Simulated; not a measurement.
Basis-set series for CH3BrClInO (`C[O][In]([Cl])[Br]`). Charge 0, multiplicity 1. In: def2 effective core potential. The structure was optimised at the PBE0-D4/def2-TZVP level. It is one conformer, not always the lowest.

```
functional       basis  functions  energy (Eh)  HOMO (eV)  LUMO (eV)
   PBE0-D4    def2-SVP        119  -3338.60663      -8.02      -2.44
   PBE0-D4  def2-QZVPP        445  -3339.30058      -8.20      -2.59
   ωB97M-V    def2-SVP        119  -3338.91704     -10.36      -0.42
   ωB97M-V  def2-QZVPP        445  -3339.60916     -10.59      -0.73
```

Question: Give the rows for def2-TZVPP. (Best estimate.)

Answer: Computed: 
| functional | basis | functions | energy (Eh) | HOMO (eV) | LUMO (eV) |
| --- | --- | --- | --- | --- | --- |
| PBE0-D4 | def2-TZVPP | 244 | -3339.22597 | -8.17 | -2.56 |
| ωB97M-V | def2-TZVPP | 244 | -3339.53738 | -10.55 | -0.63 |

Scalar relativity is left out up to krypton.

Wall-clock time of a run on this molecule: PBE0-D4/def2-TZVP vibrational analysis, 2.2 min. It ran on one NVIDIA H100 GPU, with 2 threads of AMD EPYC 7R13. Shared host and GPU; development build.
